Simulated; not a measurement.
Reactions of CH6BFSSi (`C[SiH](F)BS`).

Gas-phase electronic energies from the program, PBE0-D4/def2-TZVP geometries. CBS: MP2 limit from def2 TZ/QZ plus the TZ coupled-cluster correction, frozen cores. This one scheme is used for every species. Functionals use def2-TZVPP. Each species was taken in one conformer, which may not be the lowest.

```csv
reaction,ωB97X-V (kJ/mol),CCSD/CBS(def2) (kJ/mol),MP2/CBS(def2) (kJ/mol)
`C[SiH](F)BS` → `C[Si]F` + `BS`,186,175,190
`C[SiH](F)BS` + CH₄ → `CB[SiH](C)F` + H₂S,105,104,113
`C[SiH](F)BS` + `CCS` → `CCBS` + `C[SiH](F)S`,-131,-133,-140
`C[SiH](F)BS` + HCl → `C[SiH](F)Cl` + `BS`,-130,-131,-138
`C[SiH](F)BS` + `OBCO` → `OBBS` + `C[SiH](F)CO`,22,23,24
`C[SiH](F)BS` → `CBS` + `F[SiH]`,195,184,201
`C[SiH](F)BS` + SiH₄ → `C[SiH](F)B[SiH3]` + H₂S,117,115,128
`C[SiH](F)BS` + H₂ → `C[SiH2]BS` + H–F,114,110,115
`C[SiH](F)BS` + `BO` → `BO[SiH](C)F` + `BS`,-125,-131,-132
`C[SiH](F)BS` → `C[SiH2]B(F)S`,11,18,19
```

Give the CCSD(T)/CBS values in the same order. (An estimate is asked.)

The program gave: 178, 109, -132, -128, 24, 188, 119, 111, -127, 17 kJ/mol.

Largest T1 diagnostic: 0.016, for `OBBS`.

Wall-clock times of runs on species here (2 to 13 atoms): PBE0-D4/def2-TZVPP single point (24 runs), 0.05 to 4.3 s each; PBE0-D4/def2-TZVP vibrational analysis (21 runs), 0.15 s to 4.3 min each. They ran on 2 to 4 threads of various AMD EPYC, Arm Neoverse and Intel Xeon processors (where recorded). Some hosts were shared with other jobs. The program was a development build.
